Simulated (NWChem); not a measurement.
Molecule: C$_{3}$H$_{5}$BO$_{2}$; SMILES CB1OC=CO1

```xyz
11

C      0.0029     2.2117     0.0033
B      0.0034     0.6539     0.0135
O     -1.1240    -0.1479     0.0091
C     -0.6703    -1.4366    -0.0036
C      0.6704    -1.4389    -0.0040
O      1.1280    -0.1511     0.0085
H     -0.7827     2.6157     0.6590
H      0.9747     2.6198     0.3142
H     -0.2066     2.5847    -1.0132
H     -1.3972    -2.2452    -0.0090
H      1.3950    -2.2497    -0.0098
```
Atoms are numbered in this order, from 1.

Level: PBE0/def2-SVP (NWChem), optimised geometry, unscaled harmonic frequencies. 

Q: List the harmonic frequencies with IR intensities, and the thermochemistry.

A: 
```
frequency (cm⁻¹)  IR intensity (km/mol)
----------------  ---------------------
20                                  0.3
216                                 3.9
283                                 2.1
574                                10.1
598                                 2.7
603                                 0.1
767                                50.7
841                                 0.5
859                                 0.2
861                                 0.0
905                                13.6
907                                32.9
1122                               36.1
1131                               10.0
1192                               53.3
1208                               49.8
1280                               49.3
1389                               46.4
1420                              263.3
1438                               22.7
1443                               45.7
1680                               10.3
3066                                0.8
3152                                2.9
3183                                3.3
3290                                3.5
3315                                1.5
```

```yaml
zero_point_energy: 52.5 kcal/mol
thermal correction to the enthalpy at 298.15 K (with zero-point energy): 56.7 kcal/mol
heat capacity Cv: 19.5 cal/(mol K)
entropy at 298.15 K and 1 atm (symmetry number 1): 77.9 cal/(mol K)
dipole_moment: 0.88 D
```

Rigid rotor and harmonic oscillator; modes under 100 cm⁻¹ make the entropy uncertain.
